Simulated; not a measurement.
C3H10AlB, SMILES `CC[BH][AlH][CH3]` at its PBE0-D4/def2-TZVP geometry, where that method's forces vanish. Total charge 0; spin multiplicity 1.

```csv
atom,x (Å),y (Å),z (Å)
C1,1.0007,1.7923,-0.5531
C2,-0.3264,1.3394,-1.1997
B3,-0.2218,-0.2230,-1.2180
Al4,-1.0354,-1.5470,0.2399
C5,-0.1302,-1.8810,1.9504
H6,1.8628,1.4757,-1.1451
H7,1.0336,2.8810,-0.4710
H8,1.1244,1.3858,0.4550
H9,-0.3828,1.7692,-2.2052
H10,-1.1582,1.7433,-0.6163
H11,0.4760,-0.6682,-2.0982
H12,-2.4292,-2.2836,-0.0413
H13,-0.1468,-0.9725,2.5646
H14,-0.5925,-2.6809,2.5332
H15,0.9257,-2.1307,1.8045
```

(1) For each bond, give half the difference of the two atoms' forces along it (eV/Å; positive pushes the atoms apart) under PBE-D4, r2SCAN-D4, B3LYP-D4, ωB97M-V in def2-TZVPP. (Best estimate.)

Results:

(1) Computed: 
| bond | length (Å) | PBE-D4 | r2SCAN-D4 | B3LYP-D4 | ωB97M-V |
| --- | --- | --- | --- | --- | --- |
| C1–C2 | 1.544 | 0.09 | 0.17 | 0.23 | 0.19 |
| C1–H6 | 1.093 | 0.09 | -0.05 | -0.07 | -0.07 |
| C1–H7 | 1.092 | 0.12 | -0.03 | -0.09 | -0.10 |
| C1–H8 | 1.094 | 0.09 | -0.04 | -0.07 | -0.06 |
| C2–B3 | 1.566 | -0.03 | 0.03 | 0.06 | 0.09 |
| C2–H9 | 1.095 | 0.12 | -0.04 | -0.07 | -0.10 |
| C2–H10 | 1.093 | 0.10 | -0.03 | -0.06 | -0.09 |
| B3–Al4 | 2.131 | -0.14 | -0.05 | -0.02 | 0.00 |
| B3–H11 | 1.208 | 0.10 | -0.01 | -0.12 | -0.13 |
| Al4–C5 | 1.964 | 0.03 | 0.00 | 0.10 | 0.04 |
| Al4–H12 | 1.601 | 0.08 | -0.01 | -0.10 | -0.13 |
| C5–H13 | 1.097 | 0.11 | 0.00 | -0.04 | -0.04 |
| C5–H14 | 1.092 | 0.10 | -0.02 | -0.04 | -0.05 |
| C5–H15 | 1.095 | 0.11 | 0.00 | -0.03 | -0.03 |

B3LYP here is the variant with VWN-RPA as its local correlation; programs differ in this.

Wall-clock times of runs on this molecule (15 atoms): PBE-D4/def2-TZVPP single point, 3.5 s; PBE0-D4/def2-TZVPP single point, 4.1 s; r2SCAN-D4/def2-TZVPP single point, 7 s; B3LYP-D4/def2-TZVPP single point, 7.5 s; wB97M-V/def2-TZVPP single point, 18 s; PBE0-D4/def2-TZVP relaxation, 93 s. They ran on 4 threads of Arm Neoverse V1. The hosts were shared, and the program was a development build.
